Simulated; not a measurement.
Values are calculated unless marked as measured or tabulated.
The californium ion Cf6+, configuration [Rn] 5f6 (the NIST ground configuration). Level of theory: Dirac Kohn-Sham, PBE, spin-unpolarised, spherical densities, point nucleus; open shells are shared between the two j in proportion to 2j + 1 (a radial shooting solver on a logarithmic mesh with Libxc functionals).

Unscreened Slater integrals over Kohn-Sham orbitals (eV). Large and small components are both included. Empty in this configuration: 6d3/2.

integral,value
"F0(5f7/2,5f7/2)",23.990
"F2(5f7/2,5f7/2)",12.196
"F4(5f7/2,5f7/2)",8.0636
"F6(5f7/2,5f7/2)",5.9577
"F0(5f7/2,5f5/2)",24.216
"F2(5f7/2,5f5/2)",12.306
"F4(5f7/2,5f5/2)",8.1366
"G2(5f7/2,5f5/2)",12.286
"G4(5f7/2,5f5/2)",8.1257
"G6(5f7/2,5f5/2)",6.0045
"F0(5f7/2,6p3/2)",18.396
"F2(5f7/2,6p3/2)",7.9614
"G2(5f7/2,6p3/2)",4.4972
"G4(5f7/2,6p3/2)",3.4874
"F0(5f7/2,6p1/2)",20.194
"G4(5f7/2,6p1/2)",4.8350
"F0(5f7/2,6d3/2)",15.686
"F2(5f7/2,6d3/2)",5.7471
"G3(5f7/2,6d3/2)",2.3201
"G5(5f7/2,6d3/2)",1.8268
"F0(5f5/2,5f5/2)",24.449
"F2(5f5/2,5f5/2)",12.426
"F4(5f5/2,5f5/2)",8.2188
"F0(5f5/2,6p3/2)",18.480
"F2(5f5/2,6p3/2)",7.8832
"G2(5f5/2,6p3/2)",4.3135
"G4(5f5/2,6p3/2)",3.3675
"F0(5f5/2,6p1/2)",20.309
"G2(5f5/2,6p1/2)",6.2932
"F0(5f5/2,6d3/2)",15.737
"F2(5f5/2,6d3/2)",5.6619
"G1(5f5/2,6d3/2)",2.6210
"G3(5f5/2,6d3/2)",2.2178
"F0(6p3/2,6p3/2)",16.071
"F2(6p3/2,6p3/2)",8.8842
"F0(6p3/2,6p1/2)",17.012
"G2(6p3/2,6p1/2)",8.7055
"F0(6p3/2,6d3/2)",14.305
"F2(6p3/2,6d3/2)",7.5451
"G1(6p3/2,6d3/2)",9.0322
"G3(6p3/2,6d3/2)",5.7517
"F0(6p1/2,6p1/2)",18.252
"F0(6p1/2,6d3/2)",14.873
"G1(6p1/2,6d3/2)",7.3318
"F0(6d3/2,6d3/2)",13.116
"F2(6d3/2,6d3/2)",7.1994

Time and hardware: the run behind this took 0.21 s on one thread (processor not recorded).
